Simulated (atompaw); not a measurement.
## Pseudopotential generation for promethium (Pm): PAW (atompaw), PBEsol, scalar-relativistic.

atompaw 4.2.0.5 input, output lines left out:

```
Pm 61
GGA-PBESOL scalarrelativistic loggrid 2001 logderivrange -2 5 176
6 6 5 4 0 0
6 1 0
5 2 0
4 3 5
0 0 0
c
c
c
c
c
v
c
c
c
c
v
c
c
v
v
3
3.00 2.40 3.00 2.10
y
3.2
n
y
1.9
n
y
0.4
n
y
2.3
n
custom polynom2 7 10 vanderbiltortho besselshape
4 -0.5 ultrasoft
3.00
3.00
3.00
3.00
3.00
3.00
1.55
1.55
```

Estimate the cutoffs (Ry, on a coarse ladder) from which the occupation-weighted sum of valence levels, in a spherical-Bessel basis at the reference potential, stays within 10 and 1 mRy of its value at 400 Ry.

260 Ry and over 300 Ry.

Does the potential have ghost states?

Ghost state, extra bound levels that the all-electron valence spectrum of the same l lacks: p at -13.8 eV. A true bound ghost makes a file unfit for plane-wave use. The logarithmic derivative shows an extra or strongly shifted pseudo pole above the reference energy (s near 1.63 Ry).

Is the overlap operator S = 1 + Σ q|β⟩⟨β| positive definite (Bessel basis up to 400 Ry)?

Yes: its lowest eigenvalue is 0.36 (s channel).

Which valence shell sets the plane-wave cutoff?

4f: its level needs over 300 Ry to come within 1 mRy, against 8 Ry for 6s.

Timing: the atompaw run behind this needed 69 s of wall time on one thread (processor not recorded).
